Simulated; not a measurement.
Ionisation ladder of curium, from Cm LXVII to Cm LXXXVIII. Each ion is in the ground configuration listed by NIST, and IE = E(next ion) - E(this ion). All-electron calculation, scalar-relativistic Kohn-Sham, LDA (Slater exchange, VWN5 correlation), spin-polarised, spherical densities, finite nucleus; open shells are filled with parallel spins first (spin-orbit coupling, left out, can overturn this in heavy ions); Fermi nuclear charge, rms radius 5.8153 fm. Program: a radial shooting solver on a logarithmic mesh with Libxc functionals.

species      configuration  E (hartree)  IE, Delta-SCF (eV)  -e(HOMO) (eV)     HOMO  <r> HOMO (bohr)  IE, NIST (eV)    kind  error (eV)
Cm LXVII     [Ar] 3d10 4s2  -27274.0805              5138.7         5102.5       4s            0.268           5110  theory       +28.7
Cm LXVIII    [Ar] 3d10 4s1  -27085.2362              5228.7         5192.4    4s up            0.267           5200  theory       +28.7
Cm LXIX          [Ar] 3d10  -26893.0867              8368.2         8284.7       3d            0.127           8270  theory       +98.2
Cm LXX            [Ar] 3d9  -26585.5623              8547.2         8463.3  3d down            0.126           8440  theory      +107.2
Cm LXXI           [Ar] 3d8  -26271.4582              8727.1         8642.8  3d down            0.125           8620  theory      +107.1
Cm LXXII          [Ar] 3d7  -25950.7419              8907.8         8823.1  3d down            0.125           8820  theory       +87.8
Cm LXXIII         [Ar] 3d6  -25623.3872              9088.9         9004.0  3d down            0.124           9000  theory       +88.9
Cm LXXIV          [Ar] 3d5  -25289.3772              9320.4         9232.7    3d up            0.123           9180  theory      +140.4
Cm LXXV           [Ar] 3d4  -24946.8594              9507.6         9419.5    3d up            0.122           9630  theory      -122.4
Cm LXXVI          [Ar] 3d3  -24597.4609              9695.7         9607.1    3d up            0.122           9820  theory      -124.3
Cm LXXVII         [Ar] 3d2  -24241.1503              9884.5         9795.6    3d up            0.121          10020  theory      -135.5
Cm LXXVIII        [Ar] 3d1  -23877.9026             10073.6         9984.6    3d up            0.120          10220  theory      -146.4
Cm LXXIX              [Ar]  -23507.7028             11087.1        11011.2       3p            0.134          10760  theory      +327.1
Cm LXXX       [Ne] 3s2 3p5  -23100.2608             11255.2        11179.6  3p down            0.133          10920  theory      +335.2
Cm LXXXI      [Ne] 3s2 3p4  -22686.6395             11420.8        11346.4  3p down            0.133          11100  theory      +320.8
Cm LXXXII     [Ne] 3s2 3p3  -22266.9332             11634.8        11556.1    3p up            0.132          11270  theory      +364.8
Cm LXXXIII    [Ne] 3s2 3p2  -21839.3623             11805.9        11727.5    3p up            0.132          12740  theory      -934.1
Cm LXXXIV     [Ne] 3s2 3p1  -21405.5030             11974.3        11897.2    3p up            0.131          12950  theory      -975.7
Cm LXXXV          [Ne] 3s2  -20965.4545             13402.4        13330.0       3s            0.129          13350  theory       +52.4
Cm LXXXVI         [Ne] 3s1  -20472.9260             13591.5        13518.5    3s up            0.129          13550  theory       +41.5
Cm LXXXVII            [Ne]  -19973.4478               28970          28759       2p           0.0498          27740  theory     +1229.8
Cm LXXXVIII   [He] 2s2 2p5  -18908.8291               29424          29214  2p down           0.0495          28180  theory     +1243.6

Reference values: NIST Atomic Spectra Database (exp. = measured, semi-emp. = semi-empirical, theory = theoretical value adopted there). The ionisation energy per charge of the ion left behind rises most, in proportion, at Cm LXXXVII ([Ne]), from 158.04 to 332.99 eV. Open shells are spherical and high-spin; term and fine-structure splittings are not resolved. Spin-orbit splitting is averaged out at the scalar-relativistic level.

Cost: 23 timed runs behind this needed 0.07 to 0.15 s of wall time each (median 0.11 s), on one thread (processor not recorded).
